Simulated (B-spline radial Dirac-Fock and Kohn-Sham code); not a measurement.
## Scattering functions of Po⁵⁷⁺

System: Po⁵⁷⁺ in the configuration 1s2 2s2 2p6 3s2 3p6 3d9.

Model: Dirac-Fock orbitals of the configuration average with a finite nucleus. Program: an atomic code on a B-spline grid. f₀ is the Fourier transform of the spherical electron density, S the Waller-Hartree incoherent function, and s = sin θ/λ. The electron scattering factor follows from the Mott-Bethe formula f_e = 0.023934 Å⁻¹·(Z − f₀)/s².

```
s (Å⁻¹)      f₀       S  f_e (Å)
      0  27.000   0.000        –
   0.05  26.990   0.008  545.786
    0.1  26.962   0.032  136.515
   0.15  26.914   0.073   60.724
    0.2  26.848   0.129   34.197
   0.25  26.763   0.201   21.919
    0.3  26.660   0.289   15.249
   0.35  26.538   0.391   11.227
    0.4  26.399   0.509    8.616
   0.45  26.242   0.641    6.827
    0.5  26.069   0.787    5.546
    0.6  25.673   1.118    3.878
    0.7  25.215   1.498    2.871
    0.8  24.701   1.923    2.218
    0.9  24.136   2.386    1.769
      1  23.526   2.883    1.447
    1.1  22.876   3.407    1.209
    1.2  22.193   3.953    1.027
    1.4  20.752   5.091    0.772
    1.6  19.254   6.256    0.605
    1.8  17.744   7.416    0.489
      2  16.263   8.546    0.405
    2.5  12.890  11.135    0.272
      3  10.204  13.321    0.196
    3.5   8.259  15.132    0.148
      4   6.936  16.639    0.115
      5   5.459  18.995    0.075
      6   4.632  20.743    0.053
```

f₀ starts at the number of electrons, 27, and has fallen to half at s ≈ 2.41 Å⁻¹. The sum of ⟨r²⟩ over the electrons is 0.5177 bohr². For an ion f_e diverges as s goes to zero, because of the net charge.

Values without a named source are computed, but for edge energies of neutral atoms, which are taken from tables.
